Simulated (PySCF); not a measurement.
The complex [Cr(NCSe)4]2- (charge -2) contains Cr(II), shell d4. The structure is a PBE0-D3(BJ)/def2-SVP, IEF-PCM water geometry optimised for multiplicity 5; coordination square planar, point group Cs, metal–donor distances 2.01 Å.

Method (PySCF 2.14, density fitting): CASSCF(4,5) with orbitals averaged over all microstates of the shell, strongly contracted NEVPT2 on the averaged canonical orbitals; basis x2c-TZVPall on the metal, x2c-SVPall elsewhere; spin-free X2C; IEF-PCM water; spin-orbit coupling by state interaction with the mean-field operator over all roots.

CASSCF energies above the lowest CASSCF root:

| state | CASSCF / cm⁻¹ |
| --- | --- |
| 5A' | 0 |
| 5A'' | 16395 |
| 3A' | 19488 |
| a 2S+1 = 3 state (69 % 3H) | 19588 |
| 3A'' | 19677 |
| 5A'' | 19920 |
| 5A' | 19925 |
| 5A' | 20440 |
| 3A' | 22514 |
| 3A'' | 22517 |
| 3A' | 22642 |
| 3A' | 24000 |
| 3A'' | 24305 |
| 3A'' | 25444 |
| 3A' | 25448 |
| 1A' | 27690 |
| 1A' | 27758 |
| a 2S+1 = 1 state (87 % 1I) | 27778 |
| 3A'' | 29705 |
| 1A' | 30957 |
| 1A'' | 31009 |
| 1A' | 31647 |

How does dynamic correlation (SC-NEVPT2) move these states?


```csv
state,NEVPT2 / cm⁻¹,shift / cm⁻¹
5A',0,0
5A'',19996,+3601
3A',18044,-1443
a 2S+1 = 3 state (69 % 3H),18309,-1279
3A'',18473,-1204
5A'',22876,+2956
5A',22880,+2955
5A',24003,+3563
3A',20449,-2065
3A'',20452,-2065
3A',20598,-2044
3A',21444,-2556
3A'',21974,-2332
3A'',22381,-3064
3A',22384,-3064
1A',26075,-1615
1A',25946,-1811
a 2S+1 = 1 state (87 % 1I),26067,-1711
3A'',27619,-2087
1A',26586,-4371
1A'',28233,-2776
1A',28797,-2850
```

NEVPT2 lifts 5A'' from 16395 to 19996 cm⁻¹; on the d shell alone such lifts tend to overshoot. Gaps between spin states lean to high spin in this active space. The geometry optimisation stopped short of its thresholds.

Time and hardware: the PySCF run behind this (13 atoms in its input) needed 2.4 min (wall time) on one thread of Intel Xeon Platinum 8488C, with a peak memory of 1.6 GiB. The host was shared with other jobs, which can slow a run.
